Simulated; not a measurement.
CH7AlO4, closed shell: at the start structure of a reaction step.

in.yaml

```yaml
crystal:
  periodic: [false, false, false]
  atoms:
    - {symbol: Al, position_ang: [-0.177463, -0.843914, 0.580451]}
    - {symbol: O, position_ang: [1.392583, -1.554221, 0.692306]}
    - {symbol: O, position_ang: [-1.146135, -1.233342, -0.782966]}
    - {symbol: O, position_ang: [-1.079725, -0.451490, 1.979403]}
    - {symbol: H, position_ang: [1.562160, 0.458184, -0.297937]}
    - {symbol: O, position_ang: [0.688261, 0.783245, -0.040990]}
    - {symbol: C, position_ang: [0.105877, 1.616706, -1.050391]}
    - {symbol: H, position_ang: [1.553617, -2.489282, 0.598243]}
    - {symbol: H, position_ang: [-2.083404, -1.376327, -0.666905]}
    - {symbol: H, position_ang: [-0.662784, -0.392127, 2.836220]}
    - {symbol: H, position_ang: [-0.813256, 2.016256, -0.628380]}
    - {symbol: H, position_ang: [0.788743, 2.434978, -1.279385]}
    - {symbol: H, position_ang: [-0.128373, 1.031334, -1.939370]}
basis:
  gaussian: {orbitals: def2-TZVPP}
hamiltonian: {xc: {name: B2PLYP}}
```

Command:

```bash
dft run in.yaml --threads 8 --pin off --events-out ev --progress --plain --max-ram 19148MiB
```

What the program printed:

```
Functional definition: B2PLYP
  name "B2PLYP"
  cite "Grimme, J. Chem. Phys. 124, 034108 (2006) doi:10.1063/1.2148954"
  cite "Becke, Phys. Rev. A 38, 3098 (1988) doi:10.1103/PhysRevA.38.3098"
  cite "Lee, Yang & Parr, Phys. Rev. B 37, 785 (1988) doi:10.1103/PhysRevB.37.785"
  parameter a = 0.53
  parameter c = 0.27
  exchange = (1 - a)*b88_x + a*exact_x
  correlation = (1 - c)*lyp_c + c*(mp2_os + mp2_ss)
1793 factors; integrals over basis functions are off by at most 8.3e-4 eV
mean field evaluation 1: about -15913.2860 eV, gradient 8.9e1 eV
mean field evaluation 2: about -15913.4117 eV, gradient 8.9e1 eV
mean field evaluation 4: about -15925.9095 eV, gradient 5.6e0 eV
mean field evaluation 8: about -15926.0025 eV, gradient 5.7e-1 eV
mean field evaluation 16: about -15926.0031 eV, gradient 2.1e-4 eV
mean field -15926.00313269 eV, -585.2698200939 hartree, gradient 6.3e-6 eV, S^2 0.000000; 0 other end points of the search recorded, 0 dependent functions left out
10 core orbitals not correlated: weight in the atoms' cores, before any rotation towards them, 1.000 or more for the frozen orbitals, at most 0.000 for the correlated occupied ones
reference -15926.00331662 eV, -585.2698268529 hartree; 19, 19 occupied and 266, 266 virtual orbitals, 1793 factors
second order -40.22552950 eV of doubles, -0.00000000 eV of singles
Total energy: -15936.86420958 eV, -585.6689573075 hartree
```

The lines “mean field evaluation” count trial sets of orbitals through the whole run, from several starts and some on an approximate energy, so they need not fall steadily or lie above the final value.

The run took 3.6 s on 8 CPU threads of an Arm Neoverse V2 (shared host), with 0.89 GiB of host memory at its peak.
